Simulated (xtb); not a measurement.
xtb input (GFN2-xTB):

```bash
xtb mol.xyz --gfn 2 --ohess tight --chrg 1 --uhf 0
```
mol.xyz:
```
4

Si    -0.24883413    -0.03646390    -0.03045577
I      2.16105785    -0.05595138     0.03456300
H     -0.97189925     1.27278378     0.01953742
H     -0.96303935    -1.27227164     0.02147027
```

Output:

```
           -------------------------------------------------
          |                Calculation Setup                |
           -------------------------------------------------

           -------------------------------------------------
          |                 G F N 2 - x T B                 |
           -------------------------------------------------

        Reference                      10.1021/acs.jctc.8b01176
      * Hamiltonian:
        H0-scaling (s, p, d)           1.850000    2.230000    2.230000
        zeta-weighting                 0.500000
      * Dispersion:
        s8                             2.700000
        a1                             0.520000
        a2                             5.000000
        s9                             5.000000
      * Repulsion:
        kExp                           1.500000    1.000000
        rExp                           1.000000
      * Coulomb:
        alpha                          2.000000
        third order                    shell-resolved
        anisotropic                    true
        a3                             3.000000
        a5                             4.000000
        cn-shift                       1.200000
        cn-exp                         4.000000
        max-rad                        5.000000

          ...................................................
          :                      SETUP                      :
          :.................................................:
          :  # basis functions                  22          :
          :  # atomic orbitals                  20          :
          :  # shells                            8          :
          :  # electrons                        12          :
          :  max. iterations                   250          :
          :  Hamiltonian                  GFN2-xTB          :
          :  restarted?                      false          :
          :  GBSA solvation                  false          :
          :  PC potential                    false          :
          :  electronic temp.          300.0000000     K    :
          :  accuracy                    1.0000000          :
          :  -> integral cutoff          0.2500000E+02      :
          :  -> integral neglect         0.1000000E-07      :
          :  -> SCF convergence          0.1000000E-05 Eh   :
          :  -> wf. convergence          0.1000000E-03 e    :
          :  Broyden damping             0.4000000          :
          :  net charge                          1          :
          :  unpaired electrons                  0          :
          ...................................................

 iter      E             dE          RMSdq      gap      omega  full diag
   1     -5.9122876 -0.591229E+01  0.168E+01    4.63       0.0  T
   2     -6.0123582 -0.100071E+00  0.195E+01    1.64       1.0  T
   3     -6.1566044 -0.144246E+00  0.125E+01    2.93       1.0  T
   4     -5.2634490  0.893155E+00  0.194E+01    1.01       1.0  T
   5     -6.1595422 -0.896093E+00  0.308E+00    2.85       1.0  T
   6     -6.1597924 -0.250253E-03  0.185E+00    3.01       1.0  T
[...]
   full:       -0.813      -0.035       0.021       2.069
molecular quadrupole (traceless):
                xx          xy          yy          xz          yz          zz
 q only:        3.148      -0.041      -0.615       0.013      -0.003      -2.533
  q+dip:       -0.572       0.084       2.388      -0.023      -0.005      -1.816
   full:       -2.232       0.085       0.846      -0.034      -0.000       1.385

           -------------------------------------------------
          |                Geometry Summary                 |
           -------------------------------------------------

      molecular mass/u    :      157.0058521
   center of mass at/Å    :        1.6753860      -0.0401128       0.0147616
  moments of inertia/u·Å² :        0.3264245E+01   0.1462737E+03   0.1495380E+03
rotational constants/cm⁻¹ :        0.5164328E+01   0.1152472E+00   0.1127314E+00

 * 3 selected distances

     #   Z          #   Z                                           value/Å
     1  14 Si       2  53 I                                       2.3969614 (max)
     1  14 Si       3   1 H                                       1.4543064
     1  14 Si       4   1 H                                       1.4542640 (min)

 * 2 distinct bonds (by element types)

   Z      Z             #   av. dist./Å        max./Å        min./Å
   1 H   14 Si          2     1.4542852     1.4543064     1.4542640
  14 Si  53 I           1     2.3969614     2.3969614     2.3969614

           -------------------------------------------------
          |               Frequency Printout                |
           -------------------------------------------------
 projected vibrational frequencies (cm⁻¹)
eigval :       -0.00    -0.00     0.00     0.00     0.00     0.00
eigval :      402.09   477.62   620.81   693.35  2354.16  2358.36
 reduced masses (amu)
   1: 23.64   2:117.05   3:120.49   4:120.04   5: 25.89   6:  4.44   7:  3.59   8: 45.17
   9:  4.06  10:  2.77  11:  2.43  12:  1.46
 IR intensities (km·mol⁻¹)
   1: 32.55   2:  3.14   3:  1.89   4:  2.17   5: 32.64   6:  4.86   7: 62.19   8: 11.66
   9: 18.01  10:365.47  11: 64.05  12: 66.77
 Raman intensities (Ä⁴*amu⁻¹)
   1:  0.00   2:  0.00   3:  0.00   4:  0.00   5:  0.00   6:  0.00   7:  0.00   8:  0.00
   9:  0.00  10:  0.00  11:  0.00  12:  0.00
 output can be read by thermo (or use thermo option).
 writing <g98.out> molden fake output.
 recommended (thermochemical) frequency scaling factor: 1.0
           -------------------------------------------------
          |             Thermodynamic Functions             |
           -------------------------------------------------

c2v symmetry found (for desy threshold:  0.10E+00) used in thermo

          ...................................................
          :                      SETUP                      :
          :.................................................:
          :  # frequencies                           6      :
          :  # imaginary freq.                       0      :
          :  linear?                             false      :
          :  only rotor calc.                    false      :
          :  symmetry                              c2v      :
          :  rotational number                       2      :
          :  scaling factor                  1.0000000      :
          :  rotor cutoff                   50.0000000 cm⁻¹ :
          :  imag. cutoff                  -20.0000000 cm⁻¹ :
Note: The following floating-point exceptions are signalling: IEEE_DENORMAL
normal termination of xtb
          :.................................................:

    mode    ω/cm⁻¹     T·S(HO)/kcal·mol⁻¹    T·S(FR)/kcal·mol⁻¹   T·S(vib)
   ------------------------------------------------------------------------
   ------------------------------------------------------------------------

   temp. (K)  partition function   enthalpy   heat capacity  entropy
                                   cal/mol     cal/K/mol   cal/K/mol   J/K/mol
 298.15  VIB   1.42                  510.173      4.601      2.402
         ROT  0.102E+05              888.752      2.981     21.325
         INT  0.144E+05             1398.925      7.582     23.726
         TR   0.190E+28             1481.254      4.968     41.044
         TOT                        2880.1791    12.5503    64.7705   270.9998

       T/K    H(0)-H(T)+PV         H(T)/Eh          T*S/Eh         G(T)/Eh
   ------------------------------------------------------------------------
    298.15    0.458986E-02    0.203237E-01    0.307746E-01   -0.104508E-01
   ------------------------------------------------------------------------

         :::::::::::::::::::::::::::::::::::::::::::::::::::::
         ::                  THERMODYNAMIC                  ::
         :::::::::::::::::::::::::::::::::::::::::::::::::::::
         :: total free energy          -6.139592917622 Eh   ::
         ::.................................................::
         :: total energy               -6.129142108626 Eh   ::
         :: zero point energy           0.015733888712 Eh   ::
         :: G(RRHO) w/o ZPVE           -0.026184697708 Eh   ::
         :: G(RRHO) contrib.           -0.010450808996 Eh   ::
         :::::::::::::::::::::::::::::::::::::::::::::::::::::

optimized geometry written to: xtbopt.xyz

           -------------------------------------------------
          | TOTAL ENERGY               -6.129142108626 Eh   |
          | TOTAL ENTHALPY             -6.108818362373 Eh   |
          | TOTAL FREE ENERGY          -6.139592917622 Eh   |
          | GRADIENT NORM               0.000057180836 Eh/α |
          | HOMO-LUMO GAP               3.141092849097 eV   |
           -------------------------------------------------

------------------------------------------------------------------------
------------------------------------------------------------------------
 total:
 SCF:
 ANC optimizer:
 analytical hessian:
```
